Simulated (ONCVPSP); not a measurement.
**Configuration tests for Sc (Z = 21) (ONCV)**

```
Element                 : scandium
Generator               : ONCVPSP 4.0.1
Type                    : optimised norm-conserving Vanderbilt (ONCV)
Functional              : PBE
Relativity              : scalar-relativistic
Frozen core             : [Ne] 3s2
Valence charge          : 9
Reference configuration : 3p6 3d1 4s2
Partial waves           : 4s: rc 3.25 bohr, ncon 4, nbas 7, qcut 2.5 1/bohr, 3 projectors, debl 0.3 Ha; 3p: rc 1.45 bohr, ncon 3, nbas 7, qcut 11.6 1/bohr, 2 projectors, debl 1.4 Ha; 3d: rc 2.15 bohr, ncon 5, nbas 9, qcut 7.1 1/bohr, 1 projector
Local potential         : polynomial inside 1.20 bohr (lpopt 1, dvloc0 -1 Ha)
Core correction         : Teter function, fcfact 2, rcfact 1.7
```

Energies are relative to the spin-unpolarised reference configuration 3p6 3d1 4s2; without spin polarisation the order of configurations can differ from experiment. Not all tests gave a result: 1 of 4 tests not solved or not reliable.

| valence configuration | charge | ΔE all-electron (eV) | error AE − PS (meV) |
| --- | --- | --- | --- |
| 3p6 3d1 4s1 | +1 | 6.897 | -0.8 |
| 3p6 3d1 4s0 | +2 | 19.665 | +19 |
| 3p6 3d1 4s0 4p1 | +1 | 10.327 | -5.5 |

Levels in the configuration 3p6 3d1 4s0:

```json
{"level": "3p", "all-electron (eV)": "-48.951", "pseudo (eV)": "-48.732"}
{"level": "3d", "all-electron (eV)": "-17.912", "pseudo (eV)": "-17.775"}
```

Note: ghosts flagged at negative energy: s at -20.1 eV; no localised positive-energy state flagged. A true bound ghost makes a file unfit for plane-wave use.

Time and hardware: the ONCVPSP run behind this took 4.3 s of wall time on one thread (processor not recorded).
